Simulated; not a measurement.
Values are calculated unless marked as measured or tabulated.
The radium ion Ra4+ is in [Hg] 6p4. Level of theory: scalar-relativistic Kohn-Sham, LDA (Slater exchange, Perdew-Wang correlation), spin-polarised, spherical densities, finite nucleus; Fermi nuclear charge, rms radius of each element as measured or else 0.836 A^(1/3) + 0.57 fm (a radial shooting solver on a logarithmic mesh with Libxc functionals). Open shells are filled with parallel spins first. One electron is removed from 6s, 5d, 6p, 5p in turn, with full relaxation. Which removal costs least, and what does each cost?

Answer. 6p 54.773 eV; 6s 75.952 eV; 5d 115.44 eV; 5p 207.24 eV. The 6p electron leaves first.

Timing: 5 timed runs behind this took 0.43 to 0.54 s of wall time each (median 0.51 s), on one thread (processor not recorded).
